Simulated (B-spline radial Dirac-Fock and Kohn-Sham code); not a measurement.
X-ray form factors of hassium in several charge states

Calculated with a radial B-spline solver, using relativistic Hartree-Fock (Dirac-Fock) wave functions, averaged over the configuration.

Configurations: Hs⁹⁷⁺ [Ne] 3s1; Hs⁹⁸⁺ [He] 2s2 2p6; Hs⁹⁹⁺ [He] 2s2 2p5; Hs¹⁰⁰⁺ [He] 2s2 2p4; Hs¹⁰¹⁺ [He] 2s2 2p3. The first column is f₀ of Hs⁹⁷⁺, the others are differences from it.

```
s (Å⁻¹)   Hs⁹⁷⁺  Δ Hs⁹⁸⁺  Δ Hs⁹⁹⁺  Δ Hs¹⁰⁰⁺  Δ Hs¹⁰¹⁺
      0  11.000   -1.000   -2.000    -3.000    -4.000
   0.05  10.999   -1.000   -2.000    -3.000    -4.000
    0.1  10.998   -0.999   -1.999    -2.999    -3.999
   0.15  10.995   -0.998   -1.997    -2.997    -3.997
    0.2  10.991   -0.996   -1.995    -2.995    -3.994
   0.25  10.986   -0.994   -1.993    -2.992    -3.991
    0.3  10.979   -0.991   -1.990    -2.988    -3.987
   0.35  10.972   -0.988   -1.986    -2.984    -3.982
    0.4  10.964   -0.985   -1.982    -2.979    -3.977
   0.45  10.954   -0.981   -1.977    -2.974    -3.970
    0.5  10.943   -0.976   -1.972    -2.968    -3.963
    0.6  10.918   -0.966   -1.959    -2.953    -3.948
    0.7  10.889   -0.953   -1.945    -2.937    -3.929
    0.8  10.856   -0.940   -1.929    -2.918    -3.908
    0.9  10.818   -0.924   -1.910    -2.897    -3.884
      1  10.777   -0.907   -1.890    -2.874    -3.857
    1.1  10.731   -0.888   -1.868    -2.848    -3.829
    1.2  10.682   -0.869   -1.844    -2.821    -3.797
    1.4  10.572   -0.825   -1.792    -2.760    -3.729
    1.6  10.449   -0.777   -1.735    -2.693    -3.652
```
